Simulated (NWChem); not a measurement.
```json
[
 {"": "A", "SMILES": "[Cl][GeH3]", "formula": "GeH3Cl", "geometry optimised at": "PBE0/def2-SVP"},
 {"": "B", "SMILES": "[SiH](F)(F)F", "formula": "SiHF3", "geometry optimised at": "PBE0/def2-SVP"},
 {"": "C", "SMILES": "[GeH3][I]", "formula": "GeH3I", "geometry optimised at": "PBE0/def2-SVP"},
 {"": "D", "SMILES": "[F][GeH3]", "formula": "GeH3F", "geometry optimised at": "PBE0/def2-SVP"}
]
```

Q: Rank by static isotropic polarisability, lowest first, as NWChem gives it at CAM-B3LYP/def2-SVPD; def2 core potentials past Kr.

A: B (24.5 bohr³), D (32.0 bohr³), A (46.3 bohr³), C (68.3 bohr³)
